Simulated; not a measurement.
Kinetic energies: the exact non-interacting value of the Kohn-Sham orbitals and orbital-free approximations, in hartree. Species: Cr+ [Ar] 3d5; Rb4+ [Ar] 3d10 4s2 4p3; Rh4+ [Kr] 4d5; Md99+ [He]. Method: non-relativistic Kohn-Sham, r2SCAN, spin-polarised, spherical densities, point nucleus; meta-GGA in the generalised Kohn-Sham scheme; computed with a radial shooting solver on a logarithmic mesh with Libxc functionals. Every spin shell is full or empty, so the densities are truly spherical. Functionals are evaluated on that one density, not self-consistently.

functional          Cr+     Rb4+     Rh4+    Md99+
exact           1043.32  2934.14  4682.47  10138.0
Thomas-Fermi     973.62   2763.5   4427.5   9302.2
von Weizsacker   557.75   1351.9   2019.4    10138
TF + vW          1531.4   4115.4   6446.9    19440
TF + vW/9        1035.6   2913.7   4651.9    10429
TF + vW/5        1085.2   3033.9   4831.4    11330
LC94             1043.4   2935.9   4687.0    10376
APBEK            1044.5   2938.1   4689.8    10360
Perdew 92        1035.7   2914.0   4652.3    10431
Thakkar          1039.6   2920.4   4658.8    10396
Pearson          1029.3   2903.6   4639.0   9911.9
LKT              1313.7   3570.1   5622.6    16501
PG1              1259.3   3436.8   5423.0    15761
DePristo-Kress   1042.7   2932.4   4680.2    10450
Ernzerhof        1040.5   2923.7   4666.0    10831

Timing: 4 timed runs behind this needed 0.09 to 0.27 s of wall time each, on one thread (processor not recorded).
